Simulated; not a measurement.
Program: an electronic-structure code.

The input (input.yaml):

```yaml
crystal:
  lattice:
    - [5.501291, 0.0, 0.0]
    - [2.750645, 4.764258, 0.0]
    - [0.0, 0.0, 16.491785]
  atoms:
    - { symbol: Pd, position: [0.1666667, 0.1666667, 0.0606362] }
    - { symbol: Pd, position: [0.6666667, 0.1666667, 0.0606362] }
    - { symbol: Pd, position: [0.1666667, 0.6666667, 0.0606362] }
    - { symbol: Pd, position: [0.6666667, 0.6666667, 0.0606362] }
    - { symbol: Pd, position: [-0.16686868, 0.33315065, 0.20200809] }
    - { symbol: Pd, position: [0.33351192, 0.33297796, 0.20211355] }
    - { symbol: Pd, position: [-0.16703647, 0.83352112, 0.20211004] }
    - { symbol: Pd, position: [0.33324851, 0.83325874, 0.20065367] }
    - { symbol: Pd, position: [-0.00635464, 0.00287597, 0.34439352] }
    - { symbol: Pd, position: [0.50264766, 0.00266993, 0.34488589] }
    - { symbol: Pd, position: [-0.00022549, 0.49979888, 0.34012373] }
    - { symbol: Pd, position: [0.50284614, 0.4936833, 0.34441001] }
    - { symbol: P, position: [0.33227516, 0.83238187, 0.4375589] }
basis:
  ecutwfc: 420.0
kpoints:
  mp_grid: { grid: [4, 4, 1] }
hamiltonian:
  xc: pbe
scf:
  occupations: { method: gaussian, width: 0.15 }
  lower_state_search: "off"
  max_iter: 68
neb:
  images: 3
  f_tol: 0.05
  max_iterations: 8
  order_check: false
  spring: 50.0
  optimiser: fire
  constraints: [{ sites: [0, 1, 2, 3] }]
  final_atoms:
    - { symbol: Pd, position_ang: [0.16666668, 0.16666668, 0.06063625] }
    - { symbol: Pd, position_ang: [0.66666666, 0.16666673, 0.06063625] }
    - { symbol: Pd, position_ang: [0.16666673, 0.66666667, 0.06063625] }
    - { symbol: Pd, position_ang: [0.66666669, 0.6666667, 0.06063625] }
    - { symbol: Pd, position_ang: [-0.16690923, 0.33345462, 0.20131327] }
    - { symbol: Pd, position_ang: [0.33345464, 0.33345465, 0.20131327] }
    - { symbol: Pd, position_ang: [-0.16666662, 0.83333333, 0.20258366] }
    - { symbol: Pd, position_ang: [0.33345467, 0.83309077, 0.20131327] }
    - { symbol: Pd, position_ang: [-0.00307716, -0.00307716, 0.34490936] }
    - { symbol: Pd, position_ang: [0.50615432, -0.00307713, 0.34490936] }
    - { symbol: Pd, position_ang: [-0.00307713, 0.50615433, 0.34490936] }
    - { symbol: Pd, position_ang: [0.50000003, 0.50000003, 0.34100086] }
    - { symbol: P, position_ang: [0.16666673, 1.16666668, 0.43801899] }
```

Command:

```bash
$ dft run input.yaml --threads 4 --pin off --max-ram 10240MiB --backend cpu --events-out ev --progress --plain --runs-dir out
```

Q: What happens when this is run?

A: The input was rejected before any iteration.

```
Error: 13 input errors — fix all and re-run
  1. invalid value for `neb.final_atoms`: atom 0 takes position alone, and under basis.gaussian position_ang alone
  2. invalid value for `neb.final_atoms`: atom 1 takes position alone, and under basis.gaussian position_ang alone
  3. invalid value for `neb.final_atoms`: atom 2 takes position alone, and under basis.gaussian position_ang alone
  4. invalid value for `neb.final_atoms`: atom 3 takes position alone, and under basis.gaussian position_ang alone
  5. invalid value for `neb.final_atoms`: atom 4 takes position alone, and under basis.gaussian position_ang alone
  6. invalid value for `neb.final_atoms`: atom 5 takes position alone, and under basis.gaussian position_ang alone
  7. invalid value for `neb.final_atoms`: atom 6 takes position alone, and under basis.gaussian position_ang alone
  8. invalid value for `neb.final_atoms`: atom 7 takes position alone, and under basis.gaussian position_ang alone
  9. invalid value for `neb.final_atoms`: atom 8 takes position alone, and under basis.gaussian position_ang alone
 10. invalid value for `neb.final_atoms`: atom 9 takes position alone, and under basis.gaussian position_ang alone
 11. invalid value for `neb.final_atoms`: atom 10 takes position alone, and under basis.gaussian position_ang alone
 12. invalid value for `neb.final_atoms`: atom 11 takes position alone, and under basis.gaussian position_ang alone
 13. invalid value for `neb.final_atoms`: atom 12 takes position alone, and under basis.gaussian position_ang alone
```

The PBE path search behind this (13 atoms in its input) lasted 0.03 s of wall time on 4 threads of Intel Xeon Platinum 8375C (Ice Lake). The host was shared, so the time is rough. The program was a development build.
